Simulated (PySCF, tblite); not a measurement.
Isomers of C3H6F2Si, one GFN2-xTB conformer each. Single-point energies are computed at PBE0/pcSseg-1 (PySCF, gas phase, no added dispersion term), electronic only.

| SMILES | GFN2-xTB relative energy (kcal/mol) |
| --- | --- |
| F/C=C\C[SiH2]F | 5.1 |
| C=C(F)C[SiH2]F | 2.3 |
| C/C(F)=C\[SiH2]F | 0.0 |
| F/C=C(/F)C[SiH3] | 44.9 |
| FC[C@@H]1C[Si@H]1F | 24.8 |

Conformers: `[F:1]/[CH:2]=[CH:3]\[CH2:4][SiH2:5][F:6]` with C2–C3–C4–Si5 -99°, C3–C4–Si5–F6 -60°; `[CH2:1]=[C:2]([F:3])[CH2:4][SiH2:5][F:6]` with C1–C2–C4–Si5 -113°, C2–C4–Si5–F6 177°; `[CH3:1]/[C:2]([F:3])=[CH:4]\[SiH2:5][F:6]` with C2–C4–Si5–F6 43°; `[F:1]/[CH:2]=[C:3](/[F:4])[CH2:5][SiH3:6]` with C2–C3–C5–Si6 101°; `[F:1][CH2:2][C@@H:3]1[CH2:4][Si@H:5]1[F:6]` with F1–C2–C3–C4 61°.

Question: What does PBE0/pcSseg-1 give for the same structures?

Answer: 
```json
{"SMILES": "C/C(F)=C\\[SiH2]F", "PBE0/pcSseg-1 E (Eh)": "-606.65142", "PBE0/pcSseg-1 (kcal/mol)": "0.0", "GFN2-xTB (kcal/mol)": "0.0", "point group": "C1"}
{"SMILES": "C=C(F)C[SiH2]F", "PBE0/pcSseg-1 E (Eh)": "-606.64522", "PBE0/pcSseg-1 (kcal/mol)": "3.9", "GFN2-xTB (kcal/mol)": "2.3", "point group": "C1"}
{"SMILES": "F/C=C\\C[SiH2]F", "PBE0/pcSseg-1 E (Eh)": "-606.64157", "PBE0/pcSseg-1 (kcal/mol)": "6.2", "GFN2-xTB (kcal/mol)": "5.1", "point group": "C1"}
{"SMILES": "FC[C@@H]1C[Si@H]1F", "PBE0/pcSseg-1 E (Eh)": "-606.62221", "PBE0/pcSseg-1 (kcal/mol)": "18.3", "GFN2-xTB (kcal/mol)": "24.8", "point group": "C1"}
{"SMILES": "F/C=C(/F)C[SiH3]", "PBE0/pcSseg-1 E (Eh)": "-606.56959", "PBE0/pcSseg-1 (kcal/mol)": "51.4", "GFN2-xTB (kcal/mol)": "44.9", "point group": "C1"}
```

Both levels put the same isomer lowest; measured from each level's own lowest isomer, the values differ by up to 6.5 kcal/mol (FC[C@@H]1C[Si@H]1F: 24.8 against 18.3). As drawn, the lowest has an Si–F bond, which the highest lacks. Neighbours under 2.5 kcal/mol apart (C=C(F)C[SiH2]F and F/C=C\C[SiH2]F) can change places with a better method, another conformer or zero-point energy.

Question: Which frontier levels, dipoles and rotational constants go with these structures?

Answer: 
```
            SMILES  HOMO (eV, PBE0/pcSseg-1)  LUMO (eV)  dipole (D)     A, B, C (MHz)
  C/C(F)=C\[SiH2]F                     -7.75      -0.67        1.04  5659, 1553, 1303
    C=C(F)C[SiH2]F                     -7.43       0.00        1.23  6741, 1367, 1258
    F/C=C\C[SiH2]F                     -7.21       0.00        0.79  6206, 1340, 1259
FC[C@@H]1C[Si@H]1F                     -7.19       0.67        1.30  6061, 1688, 1571
  F/C=C(/F)C[SiH3]                     -6.99       0.33        0.72  3755, 1826, 1373
```

Question: What happens when harmonic zero-point energies from GFN2-xTB frequencies are added?

Answer: 
| SMILES | ZPE (kcal/mol) | electronic (kcal/mol) | with ZPE (kcal/mol) |
| --- | --- | --- | --- |
| C/C(F)=C\[SiH2]F | 50.2 | 0.0 | 0.0 |
| C=C(F)C[SiH2]F | 50.1 | 3.9 | 3.8 |
| F/C=C\C[SiH2]F | 50.4 | 6.2 | 6.4 |
| FC[C@@H]1C[Si@H]1F | 52.5 | 18.3 | 20.5 |
| F/C=C(/F)C[SiH3] | 48.3 | 51.4 | 49.4 |

The zero-point energies span 4.2 kcal/mol. The order is unchanged.

Question: As an exercise, what shares would exp(−E/RT) give at 500 K from these electronic energies alone (no entropy, no degeneracies)?

Answer: RT = 0.994 kcal/mol: C/C(F)=C\[SiH2]F 97.9 %, C=C(F)C[SiH2]F 1.9 %, F/C=C\C[SiH2]F 0.2 %, FC[C@@H]1C[Si@H]1F under 0.1 %, F/C=C(/F)C[SiH3] under 0.1 %.

Wall time of the runs with 12 atoms in the input: PBE0/pcSseg-1 NMR shielding in PySCF (5 runs), 12 to 30 s each. They ran on one thread of various Arm Neoverse and Intel Xeon processors. The hosts were shared with other jobs, which can slow a run.
